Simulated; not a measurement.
These are the eigenvalues of the occupied orbitals of an atom or ion with whole-number occupations (hartree). Method: Dirac Kohn-Sham, PBEsol, spin-unpolarised, spherical densities, point nucleus; computed with a radial shooting solver on a logarithmic mesh with Libxc functionals.

| orbital | eigenvalue |
|---|---|
| 1s1/2 | -5952.242 |
| 2s1/2 | -1178.875 |
| 2p1/2 | -1140.430 |
| 2p3/2 | -861.5514 |
| 3s1/2 | -315.3055 |
| 3p1/2 | -298.0966 |
| 3p3/2 | -231.6390 |
| 3d3/2 | -206.3843 |
| 3d5/2 | -194.1971 |
| 4s1/2 | -91.94738 |
| 4p1/2 | -83.96423 |
| 4p3/2 | -65.50262 |
| 4d3/2 | -53.48014 |
| 4d5/2 | -50.31927 |
| 4f5/2 | -34.49775 |
| 4f7/2 | -33.59335 |
| 5s1/2 | -27.68737 |
| 5p1/2 | -24.29671 |
| 5p3/2 | -19.20376 |
| 5d3/2 | -14.34138 |
| 5d5/2 | -13.57713 |
| 6s1/2 | -9.60337 |
| 6p1/2 | -8.37460 |
| 5f5/2 | -7.90211 |
| 5f7/2 | -7.74629 |
| 6p3/2 | -7.13672 |

Which element is it, and in what charge state? The configuration may be excited. Open shells, if any, fill j = l - 1/2 first.

Answer. Z = 105, dubnium, charge +11: Db11+ in [Rn] 5f8. The list shows which subshells hold electrons but not how many an open one holds; the 1s level, -5952.2 hartree, gives Z - s = 109.1 by -(Z - s)^2/2, which with screening and relativity narrows Z to a few neighbours, and the depths of the outer levels then fix element, charge and occupations together.

The run behind this took 0.27 s of wall time on one thread (processor not recorded).
